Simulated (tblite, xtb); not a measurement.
norbornene (C$_{7}$H$_{10}$), singlet, geometry from GFN2-xTB. Base run: GFN1-xTB (xtb).

xtb was given this input:
```
$ xtb mol.xyz --gfn 1 --json

# file mol.xyz
17

C      1.32272087     0.39661170    -0.60874745
C      0.65583113     1.35910106     0.01395122
C     -0.43951356     0.70426990     0.81546597
C     -1.46376090     0.19257323    -0.22539064
C     -0.68939898    -0.92502547    -0.94843992
C      0.68183838    -0.91412254    -0.23158024
C      0.24857962    -0.60772382     1.20556367
H      2.12640607     0.49233259    -1.31606908
H      0.78895133     2.42261564    -0.06724000
H     -0.87275457     1.30119303     1.61455339
H     -1.77485822     0.98803604    -0.90137047
H     -2.34972375    -0.19703434     0.27552267
H     -0.58178691    -0.73386547    -2.01538361
H     -1.17515213    -1.89223615    -0.82121665
H      1.28069447    -1.80677471    -0.39619861
H      1.09152160    -0.45950682     1.87923150
H     -0.43107726    -1.34886421     1.62323525
```

Programs used: tblite, xtb; a row that names a program was run with it.

Each row names what was changed in the base input (with any setting that the change needs).

```
change                                                      ΔE vs base (mEh)  HOMO-LUMO gap (eV)  dipole (D)  G_solv (kcal/mol)  SCF cycles
----------------------------------------------------------  ----------------  ------------------  ----------  -----------------  ----------
base                                                                   0.000                5.01        0.42                  -           8
program = tblite; method = gfn1; option = --spin-polarized             0.000                   -           -                  -           -
alpb = acetone                                                        -4.876                5.00        0.46              -3.08           8
file = coord                                                           0.000                5.01        0.42                  -           8
etemp = 3000                                                          -0.002                5.01        0.42                  -           8
gbsa = toluene                                                        -5.995                5.00        0.46              -3.77           8
acc = 0.1                                                              0.000                5.01        0.42                  -           9
acc = 1000                                                             0.000                5.01        0.42                  -           6
gbsa = chcl3                                                          -5.672                5.00        0.48              -3.57           8
```

ALPB and GBSA are two models with their own fitted parameters for each solvent, which aren't always the measured dielectric constant.
